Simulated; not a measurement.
Q: Species: Cn. Configuration: [Hg] 5f14 6p5 6d10 7s2 6f1 (a chosen configuration; the ground configuration is not known). All-electron calculation, Dirac Kohn-Sham, LDA (Slater exchange, Perdew-Wang correlation), spin-unpolarised, spherical densities, point nucleus; open shells fill j = l - 1/2 first. Program: a radial shooting solver on a logarithmic mesh with Libxc functionals. Some entries of the table are withheld. Estimate them.

orbital  occ.  eigenvalue (hartree)  r(max) (bohr)
1s1/2       2             -7086.455       0.005193
2s1/2       2                   (1)        0.03438
2p1/2       2             -1394.873        0.02250
2p3/2       4             -994.4535        0.03459
3s1/2       2             -385.5837            (2)
3p1/2       2                   (3)        0.09055
3p3/2       4                   (4)         0.1140
3d3/2       4                   (5)        0.08611
3d5/2       6                   (6)        0.09181
4s1/2       2             -110.1294            (7)
4p1/2       2             -100.7243         0.2150
4p3/2       4             -73.14304         0.2580
4d3/2       4             -59.52922         0.2439
4d5/2       6             -55.10897         0.2549
4f5/2       6             -37.22685         0.2081
4f7/2       8             -35.92698         0.2128
5s1/2       2             -28.73961         0.4385
5p1/2       2             -24.62481         0.4436
5p3/2       4             -16.70153         0.5246
5d3/2       4             -11.00750            (8)
5d5/2       6              -9.89587            (9)
6s1/2       2              -5.44297         0.8699
6p1/2       2              -3.98242         0.9156
5f5/2       6              -3.19066         0.6084
5f7/2       8              -2.95757         0.6210
6p3/2       3              -2.32780          1.110
6d3/2       4              -0.73387          1.328
7s1/2       2              -0.64516          1.997
6d5/2       6              -0.60334          1.409
7p1/2       0              -0.34871          2.346
7p3/2       0              -0.20187          3.070
7d3/2       0              -0.04026          8.498
7d5/2       0              -0.03879          9.287
6f5/2       1              -0.01615          16.31
6f7/2       0              -0.01615          16.31
7f5/2       0              -0.00049          29.86
7f7/2       0              -0.00049          29.86

A: 
(1) 2s1/2 eigenvalue (hartree): -1440.493
(2) 3s1/2 r(max) (bohr): 0.09926
(3) 3p1/2 eigenvalue (hartree): -365.4853
(4) 3p3/2 eigenvalue (hartree): -268.6400
(5) 3d3/2 eigenvalue (hartree): -240.6005
(6) 3d5/2 eigenvalue (hartree): -224.1648
(7) 4s1/2 r(max) (bohr): 0.2201
(8) 5d3/2 r(max) (bohr): 0.5422
(9) 5d5/2 r(max) (bohr): 0.5649

The run behind this took 0.38 s of wall time on one thread of Arm Neoverse N1. The host was shared with other jobs, which can slow a run.
